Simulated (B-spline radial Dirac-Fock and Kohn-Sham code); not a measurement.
**Subshell cross sections of Rh⁵⁺, photon energy 178 eV**

System: Rh⁵⁺, configuration [Kr] 4d4.

Calculated with a radial atomic solver, using the independent-particle Dirac-Slater model, thresholds from Dirac-Fock. The asymmetry parameter β is from the dipole term alone. Kinetic energies are from the vacuum level. Open shells are spread statistically over j, without multiplet splitting.

The last column is dσ/dΩ = σ/(4π) · [1 + β P₂(cos θ)] at θ = 0° from the polarisation vector of linearly polarised light.

```
  subshell  electrons  binding (eV)  kinetic (eV)  σ (kb)     β  dσ/dΩ (kb/sr)
   N1 (4s)          2         169.6          8.36     196  1.98           46.5
N2 (4p1/2)          2         133.6         44.43     130  0.27           13.1
N3 (4p3/2)          4         129.3         48.68       ?     ?              ?
N4 (4d3/2)        1.6         78.27         99.73     142  0.19           13.5
N5 (4d5/2)        2.4         77.71         100.3     220  0.27           22.3
```

Q: What are σ and β for N3 (4p3/2)?

A: σ = 319 kb, the largest of all subshells and 32 % of the total, and β = 0.37, which gives dσ/dΩ = 34.7 kb/sr.

At such low photon energies correlation between channels can change these cross sections by tens of per cent.

Run: 2.2 s of CPU time on 1 thread of AMD EPYC 9R45 96-Core Processor (shared host), peak memory 0.35 GiB.
